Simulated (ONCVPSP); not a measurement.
Pseudopotential generation for Th (Z = 90): ONCV, PBE, scalar-relativistic.

thorium, optimised norm-conserving Vanderbilt (ONCV), made with ONCVPSP 4.0.1 (PBE, scalar-relativistic). Core [Xe] 4f14 5d10, reference 6s2 6p6 6d3 7s1. Waves: 6s+7s: rc 1.95 bohr, ncon 3, nbas 8, qcut 5.2 1/bohr, 2 projectors; 6p: rc 2.50 bohr, ncon 4, nbas 7, qcut 6.7 1/bohr, 2 projectors, debl 0.7 Ha; 6d: rc 3.05 bohr, ncon 4, nbas 7, qcut 3 1/bohr, 2 projectors, debl 1.1 Ha; f scattering state at 0.18 Ha: rc 3.25 bohr, ncon 3, nbas 7, qcut 3.7 1/bohr, 2 projectors, debl 2.3 Ha. Local part: polynomial inside 1.90 bohr (lpopt 3, dvloc0 1 Ha). Core correction: none.

In the p channel the program set the typed energies aside and used -0.823, 0.250 Ha. In the f channel the program set the typed energies aside and used -0.104, 2.196 Ha.

- Cutoffs needed: 12 Ha and 15 Ha (the cutoffs (Ha) at which the residual kinetic energy of the hardest occupied pseudo-wave falls to 1 and 0.1 mHa per electron) The cutoffs count occupied waves only; projector 2 of the f channel, the hardest unoccupied one, needs 47 Ha at the loose tolerance.
- Ghost test: no bound ghost flagged; GHOST(+) flagged for s at 159.1 eV
- Largest excitation error: +1.4 meV (all-electron minus pseudo) for 6s2 6p6 6d2 7s0 7p1, out of 4 test configurations

Time and hardware: the ONCVPSP run behind this took 8.4 s (wall time) on one thread (processor not recorded).
